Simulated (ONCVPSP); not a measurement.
# Transferability test, ONCV potential for cerium

ONCVPSP 4.0.1 input, shortened (lines: element, Z, core and valence counts, functional; n l f; lmax; l rc ep ncon nbas qcut; lloc lpopt rc5 dvloc0; l nproj debl; icmod fcfact rcfact), PBE, scalar-relativistic:

```
  Ce 58.00   11    3        4      upf
    1    0    2.00
    2    0    2.00
    2    1    6.00
    3    0    2.00
    3    1    6.00
    3    2   10.00
    4    0    2.00
    4    1    6.00
    4    2   10.00
    5    0    2.00
    5    1    6.00
    4    3    1.00
    5    2    1.00
    6    0    2.00
    3
    0    3.25    0.00    4    8    1.80
    1    3.55    0.31    5    9    2.70
    2    4.00    0.00    4    9    4.30
    3    1.55    0.00    4    8   10.60
    3    5    1.55    0.00
    0    3    2.60
    1    2    1.20
    2    1    1.60
    3    0    3.30
    3    4.00    1.25
```

In the p channel the program set the typed energies aside and used 0.050, 1.250 Ha.

Energies are relative to the spin-unpolarised reference configuration 4f1 5d1 6s2; without spin polarisation the order of configurations can differ from experiment. Not all tests gave a result: 1 of 4 tests not solved or not reliable.

```csv
valence configuration,charge,ΔE all-electron (eV),error AE − PS (meV)
4f1 5d1 6s1,+1,6.070,-2.5
4f1 5d1 6s0,+2,17.151,+47
4f1 5d0 6s0,+3,36.330,+169
```

Note: ghosts flagged at negative energy: s at -220.1 eV, p at -22.5 eV, p at -12.0 eV (a further GHOST(-) flag falls on a real empty level of the atom); GHOST(+) flagged for d at 51.4 eV, s at 61.6 eV. A true bound ghost makes a file unfit for plane-wave use.

Cost: the ONCVPSP run behind this took 10 s of wall time on one thread (processor not recorded).
